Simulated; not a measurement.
Input:

Input:
```yaml
crystal:
  periodic: [false, false, false]
  atoms:
    - {symbol: O, position_ang: [-0.00000000, -0.00000000, -1.51012766]}
    - {symbol: Si, position_ang: [0.00000000, 0.00000000, 0.00000000]}
    - {symbol: O, position_ang: [0.00000000, 0.00000000, 1.51012766]}
basis:
  gaussian:
    orbitals: def2-TZVPD
hamiltonian:
  xc: {name: r2SCAN0}
output: {forces: true}
```

Problem. Which total energy does the run end on?

Solution. -439.89107 Eh (r2SCAN0/def2-TZVPD). The basis has 123 functions.
